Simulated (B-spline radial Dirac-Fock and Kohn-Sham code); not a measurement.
**Ionisation of each subshell: U²⁴⁺**

System: U²⁴⁺, 1s2 2s2 2p6 3s2 3p6 3d10 4s2 4p6 4d10 4f14 5s2 5p6; nuclear rms radius 5.8571 fm (A = 238).

These are calculated numbers from a radial atomic solver; the model is Dirac-Fock (average of configuration) total-energy differences with a finite nucleus, the Breit interaction including its frequency dependence, and self-energy and vacuum-polarisation corrections. Correlation and solid-state effects are left out. Energies are counted from the vacuum level.

All terms are in eV, carry their sign (relaxation lowers the binding energy) and add up to the binding energy; ⟨r⟩ is the mean radius of the orbital in the initial state.

```
subshell  −ε (Koopmans)  relaxation    Breit  self-energy  vacuum polarisation  binding energy  ⟨r⟩ (bohr)
      1s       117033.9      -91.60  -480.32      -341.25                85.14        116205.9       0.014
      2s        22527.6      -50.08   -59.71       -55.76                13.40         22375.4       0.057
   2p1/2        21718.6      -55.80   -98.52        -4.85                 1.56         21561.0       0.046
   2p3/2        17886.2      -49.84   -52.72        -5.10                -0.40         17778.1       0.056
      3s         6201.8      -23.90   -11.98       -13.12                 3.14          6156.0       0.147
   3p1/2         5835.3      -25.42   -20.09        -1.47                 0.40          5788.8       0.138
   3p3/2         4941.5      -22.27   -10.08        -1.35                -0.12          4907.7       0.156
   3d3/2         4363.8      -25.77    -8.91         0.84                -0.14          4329.8       0.135
   3d5/2         4183.7      -24.73    -5.93         0.38                -0.13          4153.3       0.140
      4s         2041.9       -6.64    -2.94        -3.51                 0.85          2029.6       0.319
   4p1/2         1874.9       -6.79    -4.92        -0.33                 0.10          1863.0       0.317
   4p3/2         1636.9       -5.41    -2.22        -0.30                -0.04          1628.9       0.351
   4d3/2         1369.0       -5.75    -1.68         0.25                -0.04          1361.8       0.348
   4d5/2         1324.6       -5.35    -0.96         0.14                -0.04          1318.4       0.358
   4f5/2          975.0       -6.11    -0.24         0.22                -0.03           968.8       0.344
   4f7/2          963.4       -5.88     0.09         0.18                -0.03           957.8       0.349
      5s          860.1       -0.76    -0.86        -0.99                 0.24           857.7       0.637
   5p1/2          785.4       -0.78    -1.34        -0.08                 0.03           783.2       0.653
   5p3/2          718.6       -0.59    -0.61        -0.07                -0.01           717.3       0.709
```

For the deepest level, K (1s), the Breit terms make up -0.413 % of the binding energy, QED -0.220 % and orbital relaxation -0.079 %.

Spin-orbit splittings: 2p 3782.8 eV, 3p 881.1 eV, 3d 176.5 eV, 4p 234.1 eV, 4d 43.42 eV, 4f 11.07 eV, 5p 65.88 eV.

Going to the tabulated ground configuration of the next ion removes an electron from O3 (5p3/2), computed at 717.3 eV. NIST lists 730 ± 40 eV as the ionisation energy of this species (theoretical), +12.66 eV from the computed value, within the stated uncertainty.
